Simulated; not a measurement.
Reactions of `N[SiH2]S[SiH](N)F`.

Gas-phase electronic energies from the program, PBE0-D4/def2-TZVP geometries. CCSD(T)/CBS is the MP2 limit (def2-TZVPP, def2-QZVPP) plus CCSD(T) − MP2 in def2-TZVPP, frozen cores. This one scheme is used for every species, atoms too. DFT in def2-TZVPP. Open shells (•) are unrestricted, without spin–orbit coupling. Spin–orbit coupling would lower the free atoms: a little for F. def2 core potentials past Kr. For Sb outer-core shells are correlated without core-valence functions, so the limit isn't a true one: a few kJ/mol of doubt a bond, and 10 to 20 or more in all where bonds break to atoms. One conformer a species, not always the lowest. Close contacts that the SMILES don't draw, and that count in the energies: Cl···B 2.13 Å in `BC(C)Cl`; Cl···B 2.08 Å in `BC(C)(F)Cl`.

```json
{"reaction": "`N[SiH2]S[SiH](N)F` + H₂S → `N[SiH](F)S` + `N[SiH2]S`", "CCSD(T)/CBS(def2) (kcal/mol)": "?"}
{"reaction": "`N[SiH2]S[SiH](N)F` → `N[SiH](F)S` + `N[SiH]`", "CCSD(T)/CBS(def2) (kcal/mol)": "?"}
{"reaction": "`N[SiH2]S[SiH](N)F` + `[F][AlH][NH][SiH3]` → `N[SiH2]S[SiH2]F` + `N[SiH2][NH][AlH][F]`", "CCSD(T)/CBS(def2) (kcal/mol)": "3.1"}
{"reaction": "`N[SiH2]S[SiH](N)F` → F• + `N[SiH]S[SiH2]N`•", "CCSD(T)/CBS(def2) (kcal/mol)": "160.4"}
{"reaction": "`N[SiH2]S[SiH](N)F` + `N[SiH2]O[SiH](N)O` → `N[Si@H](F)O[Si@@H](N)O` + `N[SiH2]S[SiH2]N`", "CCSD(T)/CBS(def2) (kcal/mol)": "-2.9"}
{"reaction": "`N[SiH2]S[SiH](N)F` + `N[SiH](O)S` → `N[SiH2]S[SiH](N)O` + `N[SiH](F)S`", "CCSD(T)/CBS(def2) (kcal/mol)": "-3.2"}
{"reaction": "`N[SiH2]S[SiH](N)F` + `[SiH3][O][SbH2]` → `N[SiH](F)[O][SbH2]` + `N[SiH2]S[SiH3]`", "CCSD(T)/CBS(def2) (kcal/mol)": "-5.3"}
{"reaction": "`N[SiH2]S[SiH](N)F` + `N[SiH](N)F` → `N[Si@H](F)N[Si@H](N)F` + `N[SiH2]S`", "CCSD(T)/CBS(def2) (kcal/mol)": "-0.7"}
{"reaction": "`N[SiH2]S[SiH](N)F` + `BC(C)Cl` → `N[SiH2]S[SiH2]N` + `BC(C)(F)Cl`", "CCSD(T)/CBS(def2) (kcal/mol)": "?"}
{"reaction": "`N[SiH2]S[SiH](N)F` + `C=C(C)F` → `C=C(F)[SiH2]N` + `CS[SiH](N)F`", "CCSD(T)/CBS(def2) (kcal/mol)": "26.8"}
```

**Question.** Fill in the missing values. (Best estimate.)

**Answer.** The calculation gave: `N[SiH2]S[SiH](N)F` + H₂S → `N[SiH](F)S` + `N[SiH2]S`: +2.8 kcal/mol; `N[SiH2]S[SiH](N)F` → `N[SiH](F)S` + `N[SiH]`: +55.3 kcal/mol; `N[SiH2]S[SiH](N)F` + `BC(C)Cl` → `N[SiH2]S[SiH2]N` + `BC(C)(F)Cl`: +54.0 kcal/mol.

Largest T1 diagnostic: 0.015, for `N[SiH]`.

Wall-clock times of runs on species here (3 to 14 atoms): PBE0-D4/def2-TZVPP single point (24 runs), 0.25 to 15 s each on 2 to 4 threads, plus one NVIDIA H100 GPU for 7 of the runs; CCSD(T)/def2-QZVPP single point (2 runs), 8 to 30 s each on 2 threads; PBE0-D4/def2-TZVP relaxation (24 runs), 0.6 s to 3 min each on 2 to 4 threads, plus one NVIDIA H100 GPU for 7 of the runs; PBE0-D4/def2-TZVP vibrational analysis (12 runs), 2.9 s to 4.3 min each on 2 to 4 threads. They ran on various AMD EPYC and Arm Neoverse processors (where recorded). Some hosts and some GPUs were shared, so the times are rough. The program was a development build.
